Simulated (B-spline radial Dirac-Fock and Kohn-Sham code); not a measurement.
These are calculated numbers from a B-spline atomic structure program; the model is Dirac-Fock energy differences between relaxed states, corrected for Breit and QED terms. The model has no electron correlation.

Q: An atom or ion in its tabulated ground configuration has these computed binding energies (the last is its least bound level). Which is it?

```
level  binding energy (eV)
   1s              87212.4
   2s              18843.5
2p1/2              18234.5
2p3/2              16284.4
3p1/2               6864.3
3p3/2               6377.0
   3d               5978.2
```

A: Hg⁵⁸⁺: Z = 80 with 22 electrons, [Ar] 3d4. The hydrogen-like estimate √(E/Ry) = 80.1 for the K level lies 0.1 above Z (screening lowers it, relativity raises it); the outermost level, at 5978.2 eV, fixes the charge.

Q: Identify the element and charge state from the binding energies below (tabulated ground configuration; the least bound level is included).

```
level  binding energy (eV)
2p3/2               6833.3
   3s               1847.0
3d3/2               1224.3
   4s                471.2
4d5/2                245.3
   5s                140.0
   4f                111.0
```

A: Sm⁷⁺: Z = 62 with 55 electrons, [Kr] 4d10 4f4 5s2 5p3.

Q: An atom or ion in its tabulated ground configuration has these computed binding energies (the last is its least bound level). Which is it?

| level | binding energy (eV) |
| --- | --- |
| L1 | 37572.8 |
| L2 | 36555.1 |
| M2 | 12809.3 |
| M4 | 10175.8 |
| M5 | 9814.8 |
| N1 | 6391.4 |
| N2,3 | 5724.7 |

A: Sg⁷¹⁺: Z = 106 with 35 electrons, [Ar] 3d10 4s2 4p5.

Q: Identify the element and charge state from the binding energies below (tabulated ground configuration; the least bound level is included).

| level | binding energy (eV) |
| --- | --- |
| 2s | 5745.2 |
| 2p3/2 | 5073.8 |
| 3p1/2 | 1282.6 |
| 3p3/2 | 1219.9 |
| 3d3/2 | 966.6 |
| 4p1/2 | 415.4 |
| 4d | 312.4 |

A: Xe¹³⁺: Z = 54 with 41 electrons, [Kr] 4d5.

Q: Identify the element and charge state from the binding energies below (tabulated ground configuration; the least bound level is included).

```
level  binding energy (eV)
    K              17675.3
   L1               4063.6
 L2,3               3945.8
```

A: Rb³²⁺: Z = 37 with 5 electrons, [He] 2s2 2p1. The hydrogen-like estimate √(E/Ry) = 36.0 for the K level lies 1.0 below Z; the outermost level, at 3945.8 eV, fixes the charge.
